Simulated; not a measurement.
Total energies of InMe2(TeMe) (C3H9InTe) from the program at PBE-D4/def2-TZVP, gas phase (1 Eh = 27.2114 eV = 2625.5 kJ/mol). The reference geometry is relaxed at PBE-D4/def2-SVP.

| atom | x (Å) | y (Å) | z (Å) |
| --- | --- | --- | --- |
| In1 | 0.6850 | 0.2615 | 0.3662 |
| C2 | -0.2470 | 1.4451 | -1.2207 |
| H3 | 0.3682 | 1.3636 | -2.1390 |
| H4 | -0.2866 | 2.5089 | -0.9149 |
| H5 | -1.2697 | 1.0860 | -1.4405 |
| C6 | 2.5352 | 0.7033 | 1.4405 |
| H7 | 2.6629 | 1.7974 | 1.5559 |
| H8 | 3.3920 | 0.3051 | 0.8604 |
| H9 | 2.5284 | 0.2233 | 2.4374 |
| Te10 | -0.5916 | -2.0465 | 1.1053 |
| C11 | -2.2379 | -1.9224 | -0.3417 |
| H12 | -2.4390 | -0.8670 | -0.5965 |
| H13 | -3.1300 | -2.3659 | 0.1365 |
| H14 | -1.9700 | -2.4924 | -1.2489 |

```tsv
state	geometry	energy (Eh)
charge 0 singlet	reference	-577.79826
charge 1 doublet	reference	-577.51503
free In atom (doublet)	–	-190.11735
free C atom (triplet)	–	-37.79597
free H atom (doublet)	–	-0.49962
free Te atom (triplet)	–	-267.97310
```

In the def2 sets In, Te take a core potential; there is no spin–orbit coupling.

(1) Work out the vertical ionisation energy to the doublet.

(2) What is the binding energy per atom against free atoms?

(1) E(charge 1 doublet) − E(charge 0 singlet) = -577.51503 − (-577.79826) = 0.28323 Eh = 7.71 eV. For comparison, −ε of the highest occupied level is 4.99 eV at this level, 2.72 eV less.

(2) Atoms: 1 × (-190.11735) + 3 × (-37.79597) + 9 × (-0.49962) + 1 × (-267.97310) = -575.97494 Eh. Binding: -575.97494 − (-577.79826) = 1.82332 Eh = 49.62 eV, or 3.54 eV for each of 14 atoms (no zero-point energy, no counterpoise term).

Time and hardware: of two timed runs behind this (PBE-D4/def2-TZVP single point; inputs of 14 atoms), the shorter took 5.5 s of wall time and the longer 11 s, on 2 threads of AMD EPYC 7R13. Launch command: `dft run in.yaml --threads 2 --pin off --events-out ev --progress --plain --max-ram 32768MiB --backend cpu`. The hosts were shared, and the program was a development build.
